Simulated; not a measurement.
One change: `FC(F)[SiH2][SiH3]` becomes `C[SiH2]C(F)F`.

PBE0-D4/def2-TZVP geometries, multiplicity 1. Each molecule was computed in one conformer, which needn't be the lowest.

```tsv
property	`FC(F)[SiH2][SiH3]`
LUMO energy (PBE0/def2-TZVPP) / eV	-0.23
HOMO–LUMO gap (ωB97M-V/def2-TZVPP) / eV	12.01
HOMO energy (PBE/def2-TZVPP) / eV	-7.02
HOMO–LUMO gap (PBE0/def2-TZVPP) / eV	8.16
LUMO energy (PBE/def2-TZVPP) / eV	-1.06
HOMO energy (ωB97M-V/def2-TZVPP) / eV	-10.52
```

Task: Give the same properties after the change, and the shifts. (Best estimate.)

Result: The calculation gave: 
```csv
property,`C[SiH2]C(F)F`,shift
LUMO energy (PBE0/def2-TZVPP) / eV,0.48,0.71
HOMO–LUMO gap (ωB97M-V/def2-TZVPP) / eV,12.79,0.78
HOMO energy (PBE/def2-TZVPP) / eV,-6.89,0.13
HOMO–LUMO gap (PBE0/def2-TZVPP) / eV,8.94,0.78
LUMO energy (PBE/def2-TZVPP) / eV,-0.34,0.72
HOMO energy (ωB97M-V/def2-TZVPP) / eV,-10.78,-0.26
```

With PBE0 the HOMO falls by 0.06 eV and the LUMO rises by 0.71 eV, so the gap widens by about 0.77 eV. PBE moves the HOMO by 0.13 eV and ωB97M-V by -0.26 eV.

Positive LUMOs are unbound, so they and the gaps depend on the basis.

Wall-clock times of runs on species here (11 atoms): PBE0-D4/def2-TZVPP single point (2 runs), 2.1 to 3.4 s each; wB97M-V/def2-TZVPP single point (2 runs), 7.5 to 12 s each; PBE0-D4/def2-TZVP relaxation (2 runs), 20 to 26 s each. They ran on 4 threads of Arm Neoverse V1 or Intel Xeon at 2.6 GHz. The hosts were shared with other jobs. The program was a development build.
